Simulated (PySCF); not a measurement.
## Two-component Hartree-Fock for Hs⁷⁰⁺ (hassium, charge +70)

Start: [Kr] 4d2; 4d3/2 filled at m_j = +1/2, +3/2. Calculated with PySCF 2.14 in an even-tempered Gaussian basis (15 s from 14 bohr⁻², ratio 2.8; 14 p from 19 bohr⁻², ratio 2.8; 9 d from 19 bohr⁻², ratio 2.8; 3 f from 67 bohr⁻², ratio 3): generalised Hartree-Fock with the X2C-1e Hamiltonian and a Gaussian nucleus; one run each with spin-orbit coupling (SO) switched off, then screened by Boettger's factors.

```
spinor shell  electrons  ε, spin-free (eV)  ε, screened SO (eV)  weight of nominal j (screened SO)  rms radius, screened SO (bohr)
       1s1/2          2          -178912.0            -178665.2                              1.000                          0.0116
       2s1/2          2           -39592.2             -39507.9                              1.000                          0.0475
       2p1/2          2           -31708.7             -38469.9                              1.000                          0.0390
       2p3/2          4           -31708.7             -29648.2                              1.000                          0.0509
       3s1/2          2           -13759.0             -13727.9                              1.000                           0.121
       3p1/2          2           -11592.5             -13260.4                              1.000                           0.114
       3p3/2          4           -11592.5             -11054.0                              1.000                           0.136
       3d3/2          4           -10150.8             -10381.8                              1.000                           0.116
       3d5/2          6           -10150.8              -9974.7                              1.000                           0.122
       4s1/2          2            -6458.4              -6447.0                              1.000                           0.253
       4p1/2          2            -5684.0              -6250.8                              1.000                           0.246
       4p3/2          4            -5684.0              -5495.9                              1.000                           0.276
       4d3/2          2            -5138.6              -5214.8                              1.000                           0.263
```

```tsv
quantity	spin-free	screened SO
E (hartree)	-38112.43988	-38394.99918
M_J	2	2
⟨J²⟩	8.000	6.001
⟨L²⟩	12.000	10.399
⟨S²⟩	2.000	1.930
```

Each row is a mean over spinors that exchange with the open shell spreads, by up to 28.746 eV (4p1/2).

Breit and QED terms are absent; they matter most for the inner s and p1/2 levels.

Densities and radii are taken from the X2C orbitals without a picture-change correction, which distorts them close to the nucleus.

Without spin-orbit coupling the j labels of p, d and f shells carry no meaning; the spin-free column gives the mean over the occupied spinors of each nl shell, and its ⟨J²⟩ belongs to a mixture of degenerate components.

Run times: of two timed runs behind this, the shorter took 5.5 s of wall time and the longer 12 s, on one thread of AMD EPYC 9R45. The hosts were shared with other jobs. Work shared with other runs, such as the integrals, isn't counted.
